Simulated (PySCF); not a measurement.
HClSi, charge +1, doublet, at a GFN2-xTB geometry (a state made from the parent by changing its charge; the spin is typed, not shown lowest); HF/aug-cc-pVDZ in PySCF.

This input is right and runs as meant.

Here is a job for PySCF.
```python
from pyscf import gto, scf

mol = gto.M(
    atom='''
Si    0.86135093   -0.21951955    0.44274278
H     2.20871354   -0.51186238   -0.05259738
Cl   -0.83927215    0.21089035   -0.36151774
''',
    basis='aug-cc-pvdz',
    charge=1,
    spin=1,
    verbose=4,
)

mf = scf.UHF(mol)
mf.kernel()
mf.analyze()
```

It converges to -748.70462 Eh.

Edit:
```diff
     charge=1,
-    spin=1,
 )
```

Q: What does the program do after this edit?

A: spin was left out for an open shell. The program stops before any SCF cycle: `RuntimeError: Electron number 31 and spin 0 are not consistent`.

Edit:
```diff
     charge=1,
-    spin=1,
+    spin=2,
 )
```

Q: What happens when this is run?

A: spin was given the multiplicity 2S+1, but PySCF reads 2S. The program stops before any SCF cycle: `RuntimeError: Electron number 31 and spin 2 are not consistent`.

Edit:
```diff
     atom='''
+Si    0.86135093   -0.21951955    0.44274278
```

Q: What happens when this is run?

A: The line of atom 1 was pasted twice. The program stops before any SCF cycle: `RuntimeError: Ill geometry`.

Edit:
```diff
     atom='''
-Si    0.86135093   -0.21951955    0.44274278
+Sl    0.86135093   -0.21951955    0.44274278
```

Q: What does the program do after this edit?

A: The element symbol of atom 1 was typed as Sl. The program stops before any SCF cycle: `RuntimeError: Unsupported atom symbol SL`.
